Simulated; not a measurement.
The gradient vanishes at this geometry of [HfBr4]+.

```xyz
5

Hf    -0.0002     0.0001    -0.0003
Br     1.9506    -0.6423    -1.3943
Br     0.8256     0.3600     2.3129
Br    -1.0980     2.1022    -0.7333
Br    -1.6780    -1.8200    -0.1850
```
Charge +1, spin multiplicity 2.

Q: Minimum or saddle, according to r2SCAN/def2-TZVP with def2 ECPs, unrestricted?

A: Minimum. Harmonic wavenumbers (cm⁻¹): 41, 41, 43, 51, 55, 218, 218, 223, 228. No other multiplicity that converged ends lower. At this point <S²> = 0.76. Spin–orbit coupling is left out, which matters for heavy atoms.
